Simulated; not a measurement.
PBE against PBE0 for W(O)2F2, multiplicity 1. Each level is taken at its own relaxed geometries (where no basis is named, def2-TZVP with def2 ECPs; DFT functionals carry a dispersion term only where D3 is named).

The structure compared is the lowest at PBE0 among those that both levels reach and that pass the checks made (modes over 15 cm⁻¹, clear bonding, no singlet with degenerate open orbitals and, where defined, T1 under 0.022 for singlets or 0.03 for open shells and <S²> within 0.1 of the pure value). Its geometry at PBE0:

```xyz
5

W      0.0011     0.0016    -0.0019
O      1.3091    -0.3550    -1.0155
O     -0.5262     1.5563    -0.4149
F      0.5781     0.0035     1.7552
F     -1.3621    -1.2064    -0.3229
```
Charge 0, spin multiplicity 1.

| quantity | PBE | PBE0 | PBE − PBE0 |
|---|---|---|---|
| mean F–W bond (Å) | 1.868 | 1.849 | +0.018 |
| mean O–W bond (Å) | 1.715 | 1.693 | +0.022 |
| highest mode (cm⁻¹) | 1014 | 1080 | -66 |
| harmonic zero-point energy (kcal/mol) | 6.59 | 6.93 | -0.34 |

The ab initio and DFT runs are restricted. Only some starts were tried; other isomers or loose complexes may lie lower. Modes are matched by rank, not by symmetry. 

PBE0 is itself an approximate functional, so these are differences between two approximations. Differences are taken before rounding.
Like structures have the same bonds, angles within 12° and torsions within 30°; open shells and d-metal species must also agree within 0.045 Å and 12 % in the top mode, and such a diatomic may not be both longer by over 0.015 Å and stiffer by over 3 % at one level, to screen out the grossest mismatches of electronic state.
Spin–orbit coupling is left out, which matters for heavy atoms.
Bonds are judged by distance (1.2 times the sum of covalent radii, 1.32 for bridging hydrogen, 1.5 where pieces are held stiffly; atoms across a flat four-ring of two O, N, S or halogen bridges, and doubly bridged s-block atoms, are not joined).
